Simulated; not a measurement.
# Redistribution: C4H10 + C2H3F2I → C3H7I + C3H6F2

Gas-phase species: C4H10 (isobutane) `CC(C)C`, singlet; C2H3F2I `FCC(F)I`, singlet; C3H7I (2-iodopropane) `CC(C)I`, singlet; C3H6F2 `CC(F)CF`, singlet. The partners trade CH3 for I; both sit on C, so the bond types are kept.

Shapes, held fixed at every level: PBE0-D4/def2-TZVP. Flexible molecules stand in one conformer, not always the lowest. Programs: an electronic-structure code. The zero-point and thermal change to 298 K, harmonic and unscaled (PBE0-D4/def2-TZVP), is +0.8 kJ/mol.

```csv
level,kind,ΔH(298 K) (kJ/mol),less CCSD(T)/def2-TZVPP
B3LYP-D4/def2-TZVPP,global hybrid,-24.6,+2.2
PBE0-D4/def2-TZVPP,global hybrid,-24.2,+2.6
wB97M-V/def2-TZVPP,range-separated hybrid,-25.3,+1.5
wB97X-V/def2-TZVPP,range-separated hybrid,-25.6,+1.2
B2PLYP/def2-TZVPP,double hybrid,-26.3,+0.5
MP2/def2-TZVPP,perturbation theory,-27.8,-1.0
CCSD/def2-SVP,coupled cluster or CI,-29.2,-2.4
CCSD(T)/def2-TZVPP,coupled cluster or CI,-26.8,0.0
```

The highest level, CCSD(T)/def2-TZVPP, gives ΔH(298 K) = -26.8 kJ/mol; the levels span -29.2 to -24.2. The column of differences is taken from that level and isn't an error. No measured value is set beside it here. For atoms past krypton def2 sets carry core potentials with scalar relativity. Outer-core shells of I are correlated, in sets that cover them unevenly.

Timing: 32 timed runs behind this (inputs of 8 to 14 atoms) took 1.4 s to 2.6 min of wall time each (median 4.7 s), on 4 threads of various AMD EPYC, Arm Neoverse and Intel Xeon processors (where recorded). Some hosts were shared with other jobs. The program was a development build.
